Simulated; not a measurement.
The numbers below are computed, except where a source is named.
Exchange energies: the exact (Fock) value of the Kohn-Sham orbitals and density-functional approximations, in hartree. Species: Se+ [Ar] 3d10 4s2 4p3; Ba2+ [Xe]; Po+ [Hg] 6p3; Bi3+ [Hg]; Cu+ [Ar] 3d10. Level of theory: non-relativistic Kohn-Sham, r2SCAN, spin-polarised, spherical densities, point nucleus; meta-GGA in the generalised Kohn-Sham scheme (a radial shooting solver on a logarithmic mesh with Libxc functionals). Every spin shell is full or empty, so the densities are truly spherical. Functionals are evaluated on that one density, not self-consistently.

exact: Se+ -85.2570; Ba2+ -188.876; Po+ -373.032; Bi3+ -365.421; Cu+ -65.5349
LDA: Se+ -80.470; Ba2+ -180.04; Po+ -359.02; Bi3+ -351.65; Cu+ -61.771
PBE: Se+ -84.954; Ba2+ -188.03; Po+ -371.63; Bi3+ -364.10; Cu+ -65.493
AM05: Se+ -80.876; Ba2+ -180.61; Po+ -359.72; Bi3+ -352.36; Cu+ -62.138
SOGGA: Se+ -83.095; Ba2+ -184.68; Po+ -366.30; Bi3+ -358.84; Cu+ -63.957
G96: Se+ -85.578; Ba2+ -189.52; Po+ -374.63; Bi3+ -367.04; Cu+ -65.959
APBE: Se+ -85.686; Ba2+ -189.37; Po+ -373.78; Bi3+ -366.21; Cu+ -66.093
TPSS: Se+ -85.240; Ba2+ -188.22; Po+ -371.28; Bi3+ -363.76; Cu+ -65.768
revTPSS: Se+ -84.631; Ba2+ -187.08; Po+ -369.56; Bi3+ -362.07; Cu+ -65.279
SCAN: Se+ -85.505; Ba2+ -189.12; Po+ -373.13; Bi3+ -365.55; Cu+ -65.855
r2SCAN: Se+ -85.285; Ba2+ -188.61; Po+ -372.26; Bi3+ -364.71; Cu+ -65.700
MS2: Se+ -84.954; Ba2+ -187.69; Po+ -370.43; Bi3+ -362.92; Cu+ -65.518
Tao-Mo: Se+ -84.757; Ba2+ -187.28; Po+ -369.81; Bi3+ -362.31; Cu+ -65.386
TASK: Se+ -83.176; Ba2+ -184.73; Po+ -366.31; Bi3+ -358.84; Cu+ -63.919

Cost: 5 timed runs behind this took 0.25 to 0.41 s of wall time each (median 0.29 s), on one thread (processor not recorded).
